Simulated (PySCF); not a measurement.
## SMILES CC(=O)B1NBN(O)BN1, C₂H₈B₃N₃O₂

Molfile (atoms numbered from 1):
```
C2H8B3N3O2
     RDKit          3D

 18 18  0  0  0  0  0  0  0  0999 V2000
    3.0577    0.1597    0.6760 C   0  0  0  0  0  0  0  0  0  0  0  0
    2.0573    0.2705   -0.4468 C   0  0  0  0  0  0  0  0  0  0  0  0
    2.4160    0.5081   -1.5860 O   0  0  0  0  0  0  0  0  0  0  0  0
    0.4806    0.0804   -0.1752 B   0  0  0  0  0  0  0  0  0  0  0  0
   -0.3816    0.2119   -1.2941 N   0  0  0  0  0  0  0  0  0  0  0  0
   -1.7898    0.0698   -1.1920 B   0  0  0  0  0  0  0  0  0  0  0  0
   -2.3233   -0.2150    0.0990 N   0  0  0  0  0  0  0  0  0  0  0  0
   -3.6912   -0.3703    0.2736 O   0  0  0  0  0  0  0  0  0  0  0  0
   -1.5165   -0.3618    1.2665 B   0  0  0  0  0  0  0  0  0  0  0  0
   -0.1053   -0.2060    1.0891 N   0  0  0  0  0  0  0  0  0  0  0  0
    4.0775    0.3118    0.2981 H   0  0  0  0  0  0  0  0  0  0  0  0
    2.9841   -0.8310    1.1553 H   0  0  0  0  0  0  0  0  0  0  0  0
    2.8365    0.9083    1.4553 H   0  0  0  0  0  0  0  0  0  0  0  0
    0.0708    0.4162   -2.1801 H   0  0  0  0  0  0  0  0  0  0  0  0
   -2.5418    0.1806   -2.1348 H   0  0  0  0  0  0  0  0  0  0  0  0
   -4.0709   -0.2087   -0.5996 H   0  0  0  0  0  0  0  0  0  0  0  0
   -2.0136   -0.6033    2.3352 H   0  0  0  0  0  0  0  0  0  0  0  0
    0.4828   -0.3058    1.9065 H   0  0  0  0  0  0  0  0  0  0  0  0
  1  2  1  0
  2  3  2  0
  2  4  1  0
  4  5  1  0
  5  6  1  0
  6  7  1  0
  7  8  1  0
  7  9  1  0
  9 10  1  0
 10  4  1  0
  1 11  1  0
  1 12  1  0
  1 13  1  0
  5 14  1  0
  6 15  1  0
  8 16  1  0
  9 17  1  0
 10 18  1  0
M  END
```

Method: quadratic response CAM-B3LYP/aug-cc-pVDZ first hyperpolarisability, Taylor convention, gas phase (PySCF 2.14.0). Geometry: PBE0-D3(BJ)/def2-SVP.

**Question.** Give the tensor of the second harmonic β(−2ω;ω,ω) at 1907 nm in the axes of these coordinates.

**Answer.** In au, Taylor convention; rows are the first index (the induced dipole):
```
       xx     yy     zz     xy     xz     yz
x  -374.6  -13.9  -45.4  -33.9  +12.1   +9.9
y   -34.0   +9.3   -9.0  -13.4  +10.0  -21.1
z   +12.1  -21.2  -22.4  +10.0  -45.2   -9.0
```
Norm of βᵢ = ⅓ Σⱼ (βᵢⱼⱼ + βⱼᵢⱼ + βⱼⱼᵢ): 435.8 au, hyper-Rayleigh value 170.7 au.

The PySCF run behind this (18 atoms in its input) took 1.8 min on one thread of Intel Xeon Platinum 8488C, with a peak memory of 1.3 GiB. The host was shared with other jobs.
